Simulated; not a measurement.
A set of 12 reactions (group exchange), with CCSD(T)/CBS values in kJ/mol:

```
                                                                     reaction     ΔE
 `[BH2][Al]([NH2])[NH2]` + `[CH3][AlH2]` → `B[CH2][AlH2]` + `[NH2][AlH][NH2]`  -76.3
                `CO[CH2][ZnH]` + `O=C[O][GeH3]` → `[ZnH][O][GeH3]` + `COCC=O`  -41.4
                    `OC1(F)[SiH2][SiH2]1` + CH₄ → `CC1(O)[SiH2][SiH2]1` + H–F  -37.4
        `C=C(C)[SeH]` + `[F][Ga]([F])[SH]` → `[F][Ga]([SH])[SeH]` + `C=C(C)F`   -4.0
                   `C[SiH2]SS` + `[F][AlH][F]` → `C[SiH2][Al]([F])[F]` + `SS`   59.4
         `BSB` + `[SiH3][O][AlH][SiH3]` → `[BH2][Al]([SiH3])[O][SiH3]` + `BS`   97.7
            `O=CCC(F)(F)F` + `[SiH3][SiH3]` → `O=C[SiH2][SiH3]` + `CC(F)(F)F`   -6.4
                  `[CH3][GaH][F]` + `[F][GeH3]` → `[CH3][GaH][GeH2][F]` + H–F   65.9
                                          `BSB` + `C=CCC` → `B/C=C/CC` + `BS`   36.1
          `C[CH2][Ga]([F])[F]` + `[F][GeH]` → `C[CH2][Ge][F]` + `[F][GaH][F]`   -4.8
     `C[SiH](O)O[SiH](O)O` + `C=C(O)NC` → `C[SiH](O)O[Si](C)(O)O` + `C=C(N)O`  -68.1
`[SiH3][B]1[O][GeH2]1` + `[AlH2][Br]` → `[SiH3][AlH][Br]` + `[BH]1[O][GeH2]1`   -8.2
```

Computed with an electronic-structure code on PBE0-D4/def2-TZVP structures; ΔE is electronic, products minus reactants. CCSD(T)/CBS is the MP2 limit (def2-TZVPP, def2-QZVPP) plus CCSD(T) − MP2 in def2-TZVPP, frozen cores. This one scheme is used for every species. DFT in def2-TZVPP. For Br, Ga, Ge, Se outer-core shells are correlated without core-valence functions, which leaves a few kJ/mol of doubt a bond. Scalar relativity is left out up to krypton. One conformer a species, not always the lowest.

Problem. Give the mean, mean absolute and largest difference (level minus CCSD(T)/CBS, kJ/mol) for: r2SCAN-D4, ωB97X-V, ωB97M-V, B2PLYP, PBE, r2SCAN, PBE0, HF/def2-TZVPP, MP2/def2-TZVPP, SCS-MP2/def2-TZVPP, CCSD(T)/def2-TZVPP, HF/def2-QZVPP, HF/CBS(def2), CCSD/CBS(def2). (Estimate.)

Solution. The program gave:
```tsv
level	mean	mean absolute	largest
r2SCAN-D4	1.0	6.5	22.4
ωB97X-V	2.5	5.6	19.0
ωB97M-V	1.9	5.5	16.3
B2PLYP	2.6	4.5	17.5
PBE	-0.2	8.8	26.8
r2SCAN	1.2	6.8	24.1
PBE0	-0.8	6.6	17.4
HF/def2-TZVPP	3.7	8.7	28.9
MP2/def2-TZVPP	2.7	6.1	15.5
SCS-MP2/def2-TZVPP	3.5	4.7	13.9
CCSD(T)/def2-TZVPP	1.3	2.5	5.2
HF/def2-QZVPP	3.9	8.8	31.7
HF/CBS(def2)	3.9	8.8	32.1
CCSD/CBS(def2)	-0.3	1.5	-3.8
```

The largest T1 diagnostic in the set is 0.017, for `[BH]1[O][GeH2]1` (customary mark 0.02).

CCSD(T)/CBS is a level of theory with its own doubt, and the functionals carry their triple-zeta basis error, so these figures describe this set and don't rank the functionals.

Wall times of runs on species here (2 to 18 atoms): PBE0-D4/def2-TZVPP single point (45 runs), 0.15 to 12 s each on 2 to 4 threads, plus one NVIDIA H100 GPU for 2 of the runs; wB97X-V/def2-TZVPP single point (45 runs), 0.4 to 29 s each on 2 to 4 threads, plus one NVIDIA H100 GPU for 2 of the runs; MP2/def2-QZVPP single point (32 runs), 4.2 to 64 s each on 2 to 4 threads, plus one NVIDIA H100 GPU for 2 of the runs; PBE0-D4/def2-TZVP vibrational analysis (36 runs), 1.2 s to 4.6 min each on 2 to 4 threads, plus one NVIDIA H100 GPU for one of the runs. They ran on various AMD EPYC, Arm Neoverse and Intel Xeon processors (where recorded). Some hosts and some GPUs were shared, so the times are rough. The program was a development build.
